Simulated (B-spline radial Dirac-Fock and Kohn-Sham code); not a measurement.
Cf: photoemission with 200 eV photons

System: atomic californium, [Rn] 5f10 7s2.

Input file task.json (cfg lists n, l and occupation; rrms is the nuclear radius in fm):

```json
{"items": [{
  "Z": 98,
  "q": 0,
  "cfg": [[1, 0, 2], [2, 0, 2], [2, 1, 6], [3, 0, 2], [3, 1, 6], [3, 2, 10], [4, 0, 2], [4, 1, 6], [4, 2, 10], [4, 3, 14], [5, 0, 2], [5, 1, 6], [5, 2, 10], [5, 3, 10], [6, 0, 2], [6, 1, 6], [7, 0, 2]],
  "A": 251,
  "rrms": 5.8435,
  "do": ["binding", "quiet", "photo", "scan"],
  "hv": [21.22, 40.81, 60, 80, 100, 150, 200, 300, 400, 600, 800, 1000, 1253.6, 1486.9, 2000, 2984.4, 4000, 5414.7, 6000, 8047.8, 9251.7, 12000, 15000, 17479.3, 22162.9, 30000, 40000, 59318.2, 80000, 100000, 150000, 200000]
}]}
```

Launch: `python xray_run.py task.json out`

Calculated with a B-spline atomic structure program, using independent-particle photoionisation in a Dirac-Hartree-Slater potential with a Latter tail, all multipoles, thresholds from Dirac-Fock ΔSCF. The asymmetry parameter β is from the dipole term alone. Kinetic energies are from the vacuum level. Open shells are spread statistically over j, without multiplet splitting.

The last column is dσ/dΩ = σ/(4π) · [1 − (β/2) P₂(cos θ)] at θ = 0° from the beam of unpolarised light.

```
subshell  electrons  binding (eV)  kinetic (eV)  σ (kb)      β  dσ/dΩ (kb/sr)
   5d3/2          4         145.5         54.50       ?      ?              ?
   5d5/2          6         133.0         67.02     649   1.82           4.76
   5f5/2       4.29          7.73         192.3     171   1.57           2.95
   5f7/2       5.71          5.99         194.0     171   1.72           1.91
      6s          2         64.12         135.9    34.7  -0.19           3.02
   6p1/2          2         38.67         161.3    62.3   0.92           2.68
   6p3/2          4         25.27         174.7    82.9  -0.33           7.69
      7s          2          5.19         194.8    4.02   0.31          0.270
```

Task: What are σ and β for 5d3/2?

Result: σ = 654 kb, the largest of all subshells and 36 % of the total, and β = 1.30, which gives dσ/dΩ = 18.3 kb/sr.
